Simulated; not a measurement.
Cartesian coordinates in Å:
```
C -2.937 1.074 0.674
C -1.742 0.847 1.205
C -0.459 1.448 0.745
Si 0.481 0.237 -0.321
O 0.633 -1.231 0.392
C -0.207 -2.338 0.175
O 1.970 0.871 -0.539
C 2.983 0.234 -1.284
H -3.071 1.776 -0.144
H -3.824 0.573 1.043
H -1.663 0.132 2.022
H -0.633 2.354 0.156
H 0.182 1.717 1.590
H -0.211 0.024 -1.626
H -0.639 -2.331 -0.832
H -1.028 -2.352 0.899
H 0.379 -3.252 0.297
H 2.652 0.015 -2.307
H 3.293 -0.702 -0.809
H 3.843 0.904 -1.336
```

Total charge 0; spin multiplicity 1.

**Question.** List the ωB97M-V/def2-TZVPP orbital energies in eV. (Best estimate.)

**Answer.** Computed: Occupied: -1807.36, -525.95, -525.93, -282.72, -282.66, -281.68, -281.12, -281.07, -148.29, -102.43, -102.42, -102.38, -31.34, -30.84, -24.90, -22.37, -21.76, -21.61, -18.24, -17.56, -16.05, -15.87, -15.58, -15.28, -15.02, -14.80, -14.37, -14.06, -12.80, -12.48, -12.00, -11.36, -11.20, -10.85, -10.54, -9.27. Lowest empty: 2.21, 2.82, 2.86, 3.04, 3.61, 3.79, 4.00, 4.13.

Wall-clock times of runs on this molecule (20 atoms): B97M-V/def2-TZVPP single point, 11 s; wB97M-V/def2-TZVPP single point, 12 s. They ran on one NVIDIA H100 GPU, with 3 threads (processor not recorded). Some GPUs were shared, so the times are rough. The program was a development build.
